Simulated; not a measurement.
Charge is removed step by step from the 7s down level of neutral lawrencium, starting from [Rn] 5f14 7s(up 1, down 1) 7p1. All-electron calculation, scalar-relativistic Kohn-Sham, r2SCAN, spin-polarised, spherical densities, finite nucleus; open shells are filled with parallel spins first (spin-orbit coupling, left out, can overturn this in heavy ions); meta-GGA in the generalised Kohn-Sham scheme; Fermi nuclear charge, rms radius 5.95 fm (estimated from 0.836 A^(1/3) + 0.57 fm). Program: a radial shooting solver on a logarithmic mesh with Libxc functionals.

| removed (e) | E - E(0) (eV) | eigenvalue (eV) | E minus straight line (eV) |
|---|---|---|---|
| 0 | 0.000 | -6.400 | 0.000 |
| 0.125 | 0.836 | -6.978 | -0.251 |
| 0.25 | 1.743 | -7.556 | -0.429 |
| 0.375 | 2.723 | -8.133 | -0.536 |
| 0.5 | 3.775 | -8.706 | -0.570 |
| 0.625 | 4.898 | -9.274 | -0.533 |
| 0.75 | 6.092 | -9.841 | -0.426 |
| 0.875 | 7.357 | -10.411 | -0.247 |
| 1 | 8.690 | -10.895 | 0.000 |

Removing the whole electron costs 8.690 eV by Delta-SCF, against 6.400 eV from minus the eigenvalue at the starting occupation. Slater's transition state (half an electron removed) gives 8.706 eV. Integrating minus the eigenvalue over the occupation (Janak's theorem) gives 8.695 eV. In this scalar-relativistic scheme the density is built from large components alone, so the theorem holds only approximately. The mean slope of the eigenvalue, de/dn, is 4.49 eV per electron.

Time and hardware: 9 timed runs behind this took 0.26 to 0.28 s of wall time each (median 0.27 s), on one thread (processor not recorded).
